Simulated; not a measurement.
Input for the program:
Input:
```yaml
crystal:
  periodic: [false, false, false]
  atoms:
    - {symbol: S, position_ang: [-0.00000000, -0.00000000, -0.95002097]}
    - {symbol: S, position_ang: [0.00000000, 0.00000000, 0.95002097]}
basis:
  gaussian:
    orbitals: def2-SVP
magnetization: {spin_polarized: true, initial_magnetization: 2}
correlation: {method: ccsd_t}
```

Question: Estimate the T1 diagnostic that the program with CCSD(T)/def2-SVP returns for this input.

Answer: 0.013

Question: What coupled-cluster correlation energy (without the perturbative part) does CCSD(T)/def2-SVP give?

Answer: -0.2570 Eh
